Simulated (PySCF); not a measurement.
Isomers of C6H14P2, mass 148.057 u with the commonest isotopes. Theory: PBE0/pcSseg-1 in PySCF (dipole) on a GFN2-xTB geometry, gas phase. One conformer each, none proved a minimum here; rigid rotors.

**Question.** Order these by dipole moment, smallest first.
A. `[CH3:1][P:2]1[CH2:3][CH2:4][P:5]([CH3:6])[CH2:7][CH2:8]1` with C1–P2–C3–C4 164°, P2–C3–C4–P5 -73°, C3–C4–P5–C6 164°, C4–P5–C7–C8 -65°
B. `[CH3:1][C:2]([CH3:3])=[P:4][CH2:5][P:6]([CH3:7])[CH3:8]` with C2–P4–C5–P6 -77°, P4–C5–P6–C7 -164°
C. `[PH2:1][CH2:2][CH2:3][PH:4][CH:5]1[CH2:6][CH2:7][CH2:8]1` with H–P1–C2–C3 -45° and 47°, P1–C2–C3–P4 -176°, C2–C3–P4–C5 -78°, C3–P4–C5–C6 -56°, P4–C5–C6–C7 -133°, C5–C6–C7–C8 13°, C6–C7–C8–C5 -13°, P4–C5–C8–C7 136°
D. `[CH2:1]=[P@@:2]([PH2:3])([CH2:4][CH3:5])[CH:6]1[CH2:7][CH2:8]1` with C1–P2–P3–H -68° and 25°, C1–P2–C4–C5 -175°, C1–P2–C6–C7 13°
E. `[CH2:1]=[C:2]([CH3:3])[P:4]([CH2:5][CH3:6])[CH2:7][PH2:8]` with C1–C2–P4–C5 123°, C2–P4–C5–C6 -69°, C2–P4–C7–P8 58°, P4–C7–P8–H 64° and 157°
F. `[CH2:1]=[CH:2][CH2:3][P@:4](=[CH2:5])([PH2:6])[CH2:7][CH3:8]` with C1–C2–C3–P4 -101°, C2–C3–P4–C5 161°, C3–P4–P6–H 66° and 158°, C3–P4–C7–C8 162°
G. `[CH3:1][CH2:2]/[C:3]([CH3:4])=[P:5]\[P:6]([CH3:7])[CH3:8]` with C1–C2–C3–C4 93°, C3–P5–P6–C7 -108°

**Answer.** A (0.00 D), G (0.94 D), B (1.10 D), E (1.48 D), C (1.73 D), F (2.23 D), D (2.58 D).

**Question.** Order these by radius of gyration √(Σ m r²/M), largest first.
A. `[CH3:1][CH2:2]/[C:3]([CH3:4])=[P:5]\[P:6]([CH3:7])[CH3:8]` with C1–C2–C3–C4 93°, C3–P5–P6–C7 -108°
B. `[CH2:1]=[CH:2][P:3]([CH2:4][CH3:5])[P:6]([CH3:7])[CH3:8]` with C1–C2–P3–C4 -152°, C2–P3–C4–C5 73°, C2–P3–P6–C7 -174°
C. `[CH2:1]=[P@@:2]([PH2:3])([CH2:4][CH3:5])[CH:6]1[CH2:7][CH2:8]1` with C1–P2–P3–H -68° and 25°, C1–P2–C4–C5 -175°, C1–P2–C6–C7 13°
D. `[CH2:1]=[CH:2][CH2:3][P@:4](=[CH2:5])([PH2:6])[CH2:7][CH3:8]` with C1–C2–C3–P4 -101°, C2–C3–P4–C5 161°, C3–P4–P6–H 66° and 158°, C3–P4–C7–C8 162°
E. `[PH2:1][CH2:2][CH2:3][PH:4][CH:5]1[CH2:6][CH2:7][CH2:8]1` with H–P1–C2–C3 -45° and 47°, P1–C2–C3–P4 -176°, C2–C3–P4–C5 -78°, C3–P4–C5–C6 -56°, P4–C5–C6–C7 -133°, C5–C6–C7–C8 13°, C6–C7–C8–C5 -13°, P4–C5–C8–C7 136°
F. `[CH3:1][C:2]([CH3:3])=[P:4][CH2:5][P:6]([CH3:7])[CH3:8]` with C2–P4–C5–P6 -77°, P4–C5–P6–C7 -164°
G. `[CH3:1][P:2]1[CH2:3][CH2:4][P:5]([CH3:6])[CH2:7][CH2:8]1` with C1–P2–C3–C4 164°, P2–C3–C4–P5 -73°, C3–C4–P5–C6 164°, C4–P5–C7–C8 -65°

**Answer.** E (2.613 Å), F (2.315 Å), A (2.215 Å), B (2.185 Å), G (2.149 Å), D (2.104 Å), C (2.066 Å).

**Question.** Order these by rotational constant A, largest first.
A. `[CH2:1]=[C:2]([CH3:3])[P:4]([CH2:5][CH3:6])[CH2:7][PH2:8]` with C1–C2–P4–C5 123°, C2–P4–C5–C6 -69°, C2–P4–C7–P8 58°, P4–C7–P8–H 64° and 157°
B. `[PH2:1][P:2]1[CH2:3][CH2:4][CH2:5][CH2:6][CH2:7][CH2:8]1` with H–P1–P2–C3 -83° and -175°, P1–P2–C3–C4 -174°, P2–C3–C4–C5 60°, C3–C4–C5–C6 -71°, C4–C5–C6–C7 100°
C. `[CH2:1]=[CH:2][P:3]([CH2:4][CH3:5])[P:6]([CH3:7])[CH3:8]` with C1–C2–P3–C4 -152°, C2–P3–C4–C5 73°, C2–P3–P6–C7 -174°
D. `[CH3:1][P:2]1[CH2:3][CH2:4][P:5]([CH3:6])[CH2:7][CH2:8]1` with C1–P2–C3–C4 164°, P2–C3–C4–P5 -73°, C3–C4–P5–C6 164°, C4–P5–C7–C8 -65°
E. `[CH3:1][C:2]([CH3:3])=[P:4][CH2:5][P:6]([CH3:7])[CH3:8]` with C2–P4–C5–P6 -77°, P4–C5–P6–C7 -164°
F. `[CH2:1]=[P@@:2]([PH2:3])([CH2:4][CH3:5])[CH:6]1[CH2:7][CH2:8]1` with C1–P2–P3–H -68° and 25°, C1–P2–C4–C5 -175°, C1–P2–C6–C7 13°
G. `[CH3:1][CH2:2]/[C:3]([CH3:4])=[P:5]\[P:6]([CH3:7])[CH3:8]` with C1–C2–C3–C4 93°, C3–P5–P6–C7 -108°
H. `[CH2:1]=[CH:2][CH2:3][P@:4](=[CH2:5])([PH2:6])[CH2:7][CH3:8]` with C1–C2–C3–P4 -101°, C2–C3–P4–C5 161°, C3–P4–P6–H 66° and 158°, C3–P4–C7–C8 162°

**Answer.** D (3018 MHz), E (2662 MHz), B (2451 MHz), G (2132 MHz), A (1907 MHz), H (1861 MHz), C (1749 MHz), F (1566 MHz).

| SMILES | point group | Ia (u·Å²) | Ib (u·Å²) | Ic (u·Å²) | κ | μa (D) | μb (D) | μc (D) |
| --- | --- | --- | --- | --- | --- | --- | --- | --- |
| CP1CCP(C)CC1 | C2h | 167.46 | 558.41 | 641.70 | -0.89 | 0.00 | 0.00 | 0.00 |
| CC/C(C)=P\P(C)C | C1 | 237.00 | 572.83 | 642.46 | -0.86 | 0.63 | 0.36 | 0.60 |
| CC(C)=PCP(C)C | C1 | 189.82 | 666.87 | 730.63 | -0.93 | 0.38 | 0.97 | 0.34 |
| C=CP(CC)P(C)C | C1 | 289.01 | 456.02 | 669.16 | -0.29 | 0.03 | 0.07 | 0.04 |
| C=[P@@](P)(CC)C1CC1 | C1 | 322.82 | 433.28 | 508.34 | -0.40 | 1.39 | 1.05 | 1.90 |
| C=CC[P@](=C)(P)CC | C1 | 271.58 | 503.89 | 535.27 | -0.87 | 1.72 | 0.94 | 1.06 |
| PP1CCCCCC1 | C1 | 206.20 | 514.49 | 648.30 | -0.76 | 1.00 | 0.07 | 0.26 |
| C=C(C)P(CC)CP | C1 | 265.01 | 515.80 | 634.92 | -0.67 | 0.66 | 0.66 | 1.14 |
| PCCPC1CCC1 | C1 | 169.69 | 878.34 | 974.33 | -0.95 | 1.24 | 0.86 | 0.85 |

Cost: 9 timed runs behind this (PBE0/pcSseg-1 NMR shielding; inputs of 22 atoms) took 40 s to 2.7 min of wall time each (median 1.9 min), on one thread of Arm Neoverse V1 (where recorded). Some hosts were shared with other jobs, which can slow a run.
